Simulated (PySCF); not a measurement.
A small calculation by hand: oscillator strength and radiative lifetime

B(H)2(F)(HNMe2) (C₂H₉BFN), SMILES FB.N(C)C (of its parts, which are bonded in the computed structure), neutral, multiplicity 1.

The structure is a stationary point at PBE-D3(BJ)/def2-SVP. The structure was generated by enumeration; whether it is a known compound was not checked.

TDDFT-PBE/def2-SVPD in PySCF puts the first singlet state with f over 0.02 at 6.96 eV (vertical), with the transition dipole (0.326, -0.050, -0.186) in atomic units.

Problem. Find the oscillator strength, the wavelength and the radiative lifetime that this transition would have in vacuum if emission retraced absorption.

Solution. 
|μ|² = 0.1434 au, so |μ| = 0.96 D. ΔE = 6.96/27.211 = 0.2558 hartree. f = (2/3) ΔE |μ|² = 0.024 (the program prints 0.024).
λ = 1239.84/6.96 = 178 nm; ν = 56136 cm⁻¹.
Einstein's coefficient A = 0.6670 ν² f s⁻¹ (ν in cm⁻¹) = 5.1e7 s⁻¹, so τ = 1/A = 19 ns. This state is S5; the lower singlets have f = 0.007, 0.002, 0.003, 0.003. The figure is the radiative limit of this one transition; relaxation, internal conversion, crossing to triplets and a medium change what is measured.
